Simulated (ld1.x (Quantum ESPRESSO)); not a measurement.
## PBE ultrasoft dataset for Mo, scalar-relativistic all-electron reference.

- Element: molybdenum
- Generator: ld1.x (Quantum ESPRESSO) 7.5
- Type: ultrasoft
- Functional: PBE
- Relativity: scalar-relativistic
- Frozen core: [Ar] 3d10
- Valence charge: 14
- Reference configuration: 4s2 4p6 4d5 5s0 5p0 (charge +1)
- Partial waves: 4s (bound): rc 1.45 bohr; 5s (bound, empty): rc 1.45 bohr; 4p (bound): rcut 1.85, rcutus 2.10 bohr; 5p (bound, empty): rcut 1.85, rcutus 2.10 bohr; 4d (bound): rcut 1.15, rcutus 1.55 bohr; 4d channel at 0.5 Ry: rcut 1.15, rcutus 1.55 bohr
- Local potential: all-electron potential smoothed inside 1.40 bohr (lloc = -1)
- Core correction: none
- Augmentation charge: PSQ, radius 0.95 bohr

All-electron outer shells of the reference configuration (PBE, scalar-relativistic, ld1.x):

```json
{"shell": "3d", "level (eV)": "-227.66", "outermost node (bohr)": "–", "outermost maximum (bohr)": "0.32"}
{"shell": "4s", "level (eV)": "-71.11", "outermost node (bohr)": "0.51", "outermost maximum (bohr)": "0.99"}
{"shell": "4p", "level (eV)": "-45.29", "outermost node (bohr)": "0.52", "outermost maximum (bohr)": "1.08"}
{"shell": "4d", "level (eV)": "-10.41", "outermost node (bohr)": "0.53", "outermost maximum (bohr)": "1.38"}
{"shell": "5s", "level (eV)": "-9.83", "outermost node (bohr)": "1.34", "outermost maximum (bohr)": "2.79"}
{"shell": "5p", "level (eV)": "-5.91", "outermost node (bohr)": "1.53", "outermost maximum (bohr)": "3.53"}
```

(1) Does this generation succeed?

## Answers

(1) No. ld1.x (Quantum ESPRESSO) 7.5 stopped with "compute_q_3bess: problem with the q_i coefficients": no Bessel wave vectors were found for the pseudised augmentation function at its matching radius. Before that it printed "qmax not found".

The run behind this lasted 0.82 s of wall time on one thread (processor not recorded).
